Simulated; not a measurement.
One change: `CCC(=O)CC(C)=O` becomes `CC(=O)CC=O`.

PBE0-D4/def2-TZVP geometries, multiplicity 1. Each molecule was computed in one conformer, which needn't be the lowest.

```tsv
property	`CCC(=O)CC(C)=O`
LUMO energy (B3LYP/def2-TZVPP) / eV	-1.46
HOMO energy (B3LYP/def2-TZVPP) / eV	-7.12
size of the dipole moment (ωB97M-V/def2-TZVPP) / D	1.57
LUMO energy (PBE/def2-TZVPP) / eV	-2.28
LUMO energy (ωB97M-V/def2-TZVPP) / eV	1.05
HOMO–LUMO gap (PBE0/def2-TZVPP) / eV	6.15
```

Q: Give the same properties after the change, and the shifts. (Estimate.)

A: Computed: 
| property | `CC(=O)CC=O` | shift |
| --- | --- | --- |
| LUMO energy (B3LYP/def2-TZVPP) / eV | -1.57 | -0.11 |
| HOMO energy (B3LYP/def2-TZVPP) / eV | -7.25 | -0.13 |
| size of the dipole moment (ωB97M-V/def2-TZVPP) / D | 2.55 | 0.98 |
| LUMO energy (PBE/def2-TZVPP) / eV | -2.42 | -0.14 |
| LUMO energy (ωB97M-V/def2-TZVPP) / eV | 0.99 | -0.06 |
| HOMO–LUMO gap (PBE0/def2-TZVPP) / eV | 6.17 | 0.02 |

Dipoles are sizes alone; their direction can turn.

B3LYP here is the variant with VWN-RPA as its local correlation; programs differ in this.

Positive LUMOs are unbound, so they and the gaps depend on the basis.

Wall-clock times of runs on species here (12 atoms): B97M-V/def2-TZVPP single point, 4.2 s; PBE0-D4/def2-TZVP vibrational analysis, 1.9 min. They ran on 4 threads of Intel Xeon 6975P-C. The hosts were shared with other jobs. The program was a development build.
